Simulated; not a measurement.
Trial structure: Cl2H2O2Si2, drawn as Cl[Si]1(Cl)O[SiH2]O1.

```xyz
8

Si     0.9989     0.4593     0.0293
Si    -1.1664    -0.5363    -0.0342
O      0.0562    -0.4126     1.1659
O     -0.2201     0.3372    -1.1707
Cl     1.3289     2.4397     0.6258
Cl     2.7445    -0.5668    -0.5064
H     -2.3748     0.2098     0.3481
H     -1.3672    -1.9303    -0.4578
```
Charge 0, spin multiplicity 1.

### Question
What does the optimisation end at, by B3LYP (VWN5)/def2-TZVP, restricted?

### Answer
After 6 energy evaluations the energy has fallen by 23.57 kJ/mol and the intended bonds are there. The end point (C2v): minimum.

Final geometry:
```xyz
8

Si     0.9911     0.4557     0.0291
Si    -1.1636    -0.5350    -0.0341
O      0.0630    -0.3904     1.1155
O     -0.2012     0.3268    -1.1195
Cl     1.4015     2.3621     0.5923
Cl     2.7311    -0.4620    -0.4712
H     -2.4035     0.1675     0.3379
H     -1.4184    -1.9247    -0.4500
```

Another start of this set ends 15.42 kJ/mol lower at this level (Cl[Si@H]1O[Si@H](Cl)O1; C2h). Bonds are judged by distance (1.2 times the sum of covalent radii, 1.32 for bridging hydrogen, 1.5 where pieces are held stiffly; atoms across a flat four-ring of two O, N, S or halogen bridges, and doubly bridged s-block atoms, are not joined).
